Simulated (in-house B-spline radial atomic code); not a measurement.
A radial electron density 4πr²n(r) was computed for an atom or ion in its tabulated ground configuration with an all-electron radial atomic-structure program (B-spline basis); method: Dirac-Kohn-Sham LDA PW92, spherical fractional occupations. Columns: r (bohr), 4πr²n(r) (electrons per bohr), bar.

```
0.000202    3.916 #
 0.00025    5.384 #
 0.00031    7.349 ##
0.000385    9.959 ##
0.000477    13.34 ###
0.000591    17.74 ####
0.000733    23.42 #####
0.000908     30.6 #######
 0.00113    39.82 #########
 0.00139    50.53 ###########
 0.00173     64.1 ###############
 0.00214    79.45 ##################
 0.00266    96.96 ######################
 0.00329      115 ##########################
 0.00408    132.6 ##############################
 0.00506    147.7 ##################################
 0.00627    157.7 ####################################
 0.00777    160.8 #####################################
 0.00963    156.7 ####################################
  0.0119    148.1 ##################################
  0.0148    140.4 ################################
  0.0183    141.3 ################################
  0.0227    155.1 ###################################
  0.0282    177.4 ########################################
  0.0349    193.7 ############################################
  0.0433    190.6 ###########################################
  0.0537    171.1 #######################################
  0.0665    159.1 ####################################
  0.0824    172.8 #######################################
   0.102    192.1 ############################################
   0.127    177.6 ########################################
   0.157    138.1 ###############################
   0.195    124.7 ############################
   0.241    141.3 ################################
   0.299    132.3 ##############################
    0.37    88.31 ####################
   0.459    56.49 #############
   0.569    49.31 ###########
   0.705    41.03 #########
   0.874    27.64 ######
    1.08    18.37 ####
    1.34    11.62 ###
    1.67    5.224 #
    2.06    1.459 
    2.56   0.1999 
    3.17  0.01271 
    3.93 0.0003016 
    4.87 2.174e-06
```

Task: Which atom or ion is it?
A. Es10+
B. Cf9+
C. Es9+
D. Bk9+

Result: C. The area under the curve, ∫4πr²n dr = ∫r·4πr²n d(ln r) on this logarithmic grid, is 90 electrons, which only this option has. The configuration is [Rn] 5f4.

Run time: the calculation behind this needed 1.8 s of wall time on one thread (processor not recorded).
